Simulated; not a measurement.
The same substitution along the group F, Cl, Br, I.

Isolated molecules relaxed with PBE0-D4/def2-TZVP; ΔE leaves out vibrations. CBS: MP2 limit from def2 TZ/QZ plus the TZ coupled-cluster correction, frozen cores. DFT in def2-TZVPP. Elements past krypton have def2 core potentials. For Br, I outer-core shells are correlated without core-valence functions, which leaves a few kJ/mol of doubt a bond. Scalar relativity is left out up to krypton.

| reaction | MP2/CBS(def2) (kJ/mol) | ωB97M-V (kJ/mol) | PBE0-D4 (kJ/mol) | CCSD(T)/def2-SVP (kJ/mol) | CCSD(T)/CBS(def2) (kJ/mol) |
| --- | --- | --- | --- | --- | --- |
| `CC(C)F` + `BN[SiH3]` → `BN(C)[SiH3]` + `CCF` | 52 | 52 | 49 | 48 | 52 |
| `CC(C)Cl` + `BN[SiH3]` → `BN(C)[SiH3]` + `CCCl` | 48 | 45 | 43 | 44 | 46 |
| `CC(C)Br` + `BN[SiH3]` → `BN(C)[SiH3]` + `CCBr` | 48 | 43 | 41 | 41 | 45 |
| `CC(C)I` + `BN[SiH3]` → `BN(C)[SiH3]` + `CCI` | 47 | 40 | 39 | 39 | 42 |

Largest T1 diagnostic: 0.012, for `BN(C)[SiH3]`.

Wall times of runs on species here: PBE0-D4/def2-TZVP vibrational analysis (10 runs), 30 s to 3.8 min each. They ran on 2 to 4 threads of Arm Neoverse V1 or Arm Neoverse V2 (where recorded). Some shared hosts; development build.
